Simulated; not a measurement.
Task: Species: Cn38+. Configuration: [Kr] 4d10 4f14 5s2 5p(1/2: 2, 3/2: 3) 5d(3/2: 4, 5/2: 3) (not the ground configuration). All-electron calculation, Dirac Kohn-Sham, PBE, spin-unpolarised, spherical densities, finite nucleus; Fermi nuclear charge, rms radius 6.07 fm (estimated from 0.836 A^(1/3) + 0.57 fm). Program: a radial shooting solver on a logarithmic mesh with Libxc functionals. Some entries of the table are withheld. Estimate them.

| orbital | occ. | eigenvalue (eV) | <r^2> (bohr^2) |
|---|---|---|---|
| 1s1/2 | 2 | -192609.7 | 0.0001411 |
| 2s1/2 | 2 | -40134.66 | 0.002001 |
| 2p1/2 | 2 | (1) | 0.001285 |
| 2p3/2 | 4 | (2) | 0.002432 |
| 3s1/2 | 2 | -11662.78 | 0.01322 |
| 3p1/2 | 2 | (3) | 0.01151 |
| 3p3/2 | 4 | (4) | 0.01745 |
| 3d3/2 | 4 | -7799.551 | 0.01276 |
| 3d5/2 | 6 | -7350.337 | 0.01426 |
| 4s1/2 | 2 | -4184.210 | 0.05889 |
| 4p1/2 | 2 | -3948.631 | 0.05694 |
| 4p3/2 | 4 | -3189.302 | 0.08013 |
| 4d3/2 | 4 | -2820.865 | 0.07558 |
| 4d5/2 | 6 | -2696.802 | 0.08200 |
| 4f5/2 | 6 | -2217.429 | 0.06906 |
| 4f7/2 | 8 | -2180.267 | 0.07179 |
| 5s1/2 | 2 | -1907.199 | 0.2120 |
| 5p1/2 | 2 | -1798.375 | 0.2164 |
| 5p3/2 | 3 | -1550.096 | 0.2853 |
| 5d3/2 | 4 | (5) | (6) |
| 5d5/2 | 3 | (7) | (8) |

Result: 
(1) 2p1/2 eigenvalue (eV): -39174.98
(2) 2p3/2 eigenvalue (eV): -28333.23
(3) 3p1/2 eigenvalue (eV): -11184.20
(4) 3p3/2 eigenvalue (eV): -8558.511
(5) 5d3/2 eigenvalue (eV): -1384.485
(6) 5d3/2 <r^2> (bohr^2): 0.3001
(7) 5d5/2 eigenvalue (eV): -1344.112
(8) 5d5/2 <r^2> (bohr^2): 0.3189

Time and hardware: the run behind this took 0.13 s of wall time on one thread (processor not recorded).
